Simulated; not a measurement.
Results of a calculation; reference values are marked as such.
Fractional charge and spin in the 6p shell of curium: the spin-up occupation runs from 2 to 3 and the spin-down occupation from 2 to 3; the fullest corner is Cm+, [Hg] 5f(up 3.5, down 3.5) 7s2 6p(up 3, down 3). Level of theory: scalar-relativistic Kohn-Sham, r2SCAN, spin-polarised, spherical densities, finite nucleus; meta-GGA in the generalised Kohn-Sham scheme; Fermi nuclear charge, rms radius of each element as measured or else 0.836 A^(1/3) + 0.57 fm (a radial shooting solver on a logarithmic mesh with Libxc functionals). Energy (eV) minus the two flat planes that join the four corners (they meet along the diagonal where the two added fractions sum to one electron); zero is where a piecewise linear energy would lie.

\begin{tabular}{lrrrrr}
down \ up & 2 & 2.25 & 2.5 & 2.75 & 3 \\ \hline
2 & 0.000 & -1.048 & -1.393 & -1.042 & 0.000 \\
2.25 & -1.048 & -1.310 & -0.881 & 0.235 & -0.977 \\
2.5 & -1.393 & -0.881 & 0.313 & -0.825 & -1.296 \\
2.75 & -1.042 & 0.235 & -0.825 & -1.223 & -0.968 \\
3 & 0.000 & -0.977 & -1.296 & -0.968 & 0.000 \\
\end{tabular}

Corners above the fullest one (they belong to Cm2+ and the next ion): (up 3, down 2) 39.670 eV, (up 2, down 3) 39.670 eV, (up 2, down 2) 91.366 eV. With half an added electron in each spin the energy lies 0.313 eV from the planes, and with half an added electron in spin up alone -1.393 eV. The planes are only a guide here: the flat-plane condition holds for ground states with one frontier orbital, while this shell lies below other occupied shells, so the corners above the fullest one are inner-hole states and not the ground states of those ions.

Timing: 15 timed runs behind this took 0.34 to 0.38 s of wall time each (median 0.35 s), on one thread (processor not recorded).
